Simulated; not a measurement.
Reaction (cleavage of the Si–Ge bond): `CO[SiH2][GeH3]` + H₂Se → `CO[SiH2][SeH]` + GeH₄

Computed with an electronic-structure code on PBE0-D4/def2-TZVP structures; ΔE is electronic, products minus reactants. CCSD(T)/CBS adds triple-zeta CCSD(T) − MP2 to the extrapolated MP2 energy (def2 sets, frozen cores). For Ge, Se outer-core shells are correlated without core-valence functions, which leaves a few kJ/mol of doubt a bond. Scalar relativity is left out up to krypton. One conformer a species, not always the lowest.

`CO[SiH2][GeH3]`:

Cartesian coordinates in Å:
```
C -1.763 0.875 0.349
O -0.532 1.411 -0.079
Si 0.915 0.708 0.267
Ge 1.118 -1.474 -0.683
H -2.557 1.554 0.035
H -1.951 -0.108 -0.098
H -1.801 0.774 1.440
H 1.951 1.612 -0.289
H 1.097 0.591 1.744
H 0.053 -2.439 -0.128
H 2.499 -2.063 -0.344
H 0.972 -1.442 -2.214
```

H₂Se:

Cartesian coordinates in Å:
```
Se 0.624 -0.062 -0.274
H -0.273 -0.967 0.454
H -0.351 1.029 -0.180
```

`CO[SiH2][SeH]`:

Z-matrix (Å, degrees):
```
C
O 1 1.411
H 1 1.096 2 111.3
H 1 1.096 2 111.6 3 121.5
H 1 1.091 2 108.1 3 -119.1
Si 2 1.639 1 122.4 3 -70.6
Se 6 2.261 2 109.9 1 -170.9
H 6 1.487 2 109.0 1 -48.8
H 6 1.486 2 111.8 1 72.8
H 7 1.469 6 92.7 2 71.4
```

GeH₄:

Cartesian coordinates in Å:
```
Ge 0.000 0.000 0.000
H 1.446 -0.395 -0.325
H -0.228 -0.096 1.514
H -0.964 -0.949 -0.724
H -0.254 1.440 -0.465
```

```
         level  ΔE (kJ/mol)
MP2/def2-TZVPP        -60.8
  HF/CBS(def2)        -64.2
```

Question: What does CCSD(T)/CBS give? (Estimate.)

Answer: Computed: -55.7 kJ/mol. The listed levels differ from it by -5.1, -8.5 kJ/mol.

Largest T1 diagnostic among the species: 0.012.

At CCSD(T), def2-SVP lies +4.9 kJ/mol from the extrapolated value and def2-TZVPP +2.3 kJ/mol. From PBE to PBE0 (25 % exact exchange), in def2-TZVPP and without D4, ΔE moves by −3.8 kJ/mol. Leaving LDA and LC-ωPBE aside and taking each functional with its dispersion term where it has one, the values, not all of them listed here, spread over 9.9 kJ/mol, from PBE-QIDH to PBE-D4.

CCSD(T)/CBS has its own doubt, a few kJ/mol and more with outer-core shells, so smaller differences from it don't rank the levels.

Wall-clock times of runs on species here (3 to 12 atoms): PBE-D4/def2-TZVPP single point (4 runs), 0.8 to 2.8 s each; LC-wPBE/def2-TZVPP single point (2 runs), 0.72 to 3 s each; PBE0-D4/def2-TZVPP single point (4 runs), 0.56 to 3.7 s each; PBE0-D4/def2-TZVP relaxation (4 runs), 2.5 to 44 s each; CCSD(T)/def2-TZVPP single point (4 runs), 1.4 s to 3.8 min each; PBE0-D4/def2-TZVP vibrational analysis (4 runs), 4.5 s to 2.8 min each. They ran on 2 to 4 threads of AMD EPYC 7R13 or Arm Neoverse V1 (where recorded). Some hosts were shared with other jobs. The program was a development build.
